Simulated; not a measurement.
Results of a calculation; reference values are marked as such.
The californium ion Cf89+, configuration [He] 2s2 2p5. Level of theory: scalar-relativistic Kohn-Sham, BLYP, spin-polarised, spherical densities, finite nucleus; open shells are filled with parallel spins first (spin-orbit coupling, left out, can overturn this in heavy ions); Fermi nuclear charge, rms radius 5.84 fm (estimated from 0.836 A^(1/3) + 0.57 fm) (a radial shooting solver on a logarithmic mesh with Libxc functionals).

Radial electron density D(r) = 4 pi r^2 rho(r):

r (bohr)  D(r) (e/bohr)  spin D(r)
0.00108           32.76    0.00166
0.001198          37.05    0.00275
0.001329          41.77    0.00432
0.001475          46.96    0.00656
0.001637          52.62    0.00975
0.001831          59.24     0.0146
0.002031          65.85     0.0211
0.002254          72.87     0.0301
0.002501          80.23     0.0426
0.002797          88.46     0.0614
0.003104          96.23     0.0857
0.003444          104.0      0.119
0.003821          111.6      0.164
0.00424           118.7      0.226
0.004743          125.6      0.317
0.005263          131.1      0.432
0.005839          135.3      0.585
0.006479          138.1      0.787
0.007247          139.2       1.08
0.008042          138.3       1.43
0.008923          135.8       1.89
0.009901          131.6       2.47
0.01099           126.1       3.19
0.01229           119.4       4.17
0.01363           113.1       5.28
0.01513           107.7       6.59
0.01679           103.9       8.10
0.01878           102.6       9.94
0.02083           104.2       11.8
0.02312           108.8       13.7
0.02565           115.7       15.6
0.02846           124.0       17.2
0.03184           132.5       18.6
0.03533           138.2       19.3
0.0392            139.9       19.4
0.04349           136.3       18.6
0.04865           125.9       17.1
0.05398           110.9       14.9
0.0599            92.14       12.4
0.06646           71.78       9.64
0.07375           52.09       7.03
0.08249           33.78       4.60
0.09153           20.66       2.85
0.1016            11.48       1.61
0.1127            5.746      0.818
0.126             2.393      0.348
0.1399           0.9285      0.138
0.1552           0.3125     0.0475
0.1722          0.08994     0.0140
0.1911          0.02184    0.00348
0.2137         0.003876   0.000632
0.2371        0.0006303   0.000105

D(r) has 2 maxima, at r = 0.00731, 0.0386 bohr, and minima at 0.0186 bohr, inside which lie 2.02 electrons.

Cost: the calculation behind this needed 0.09 s on one thread (processor not recorded).
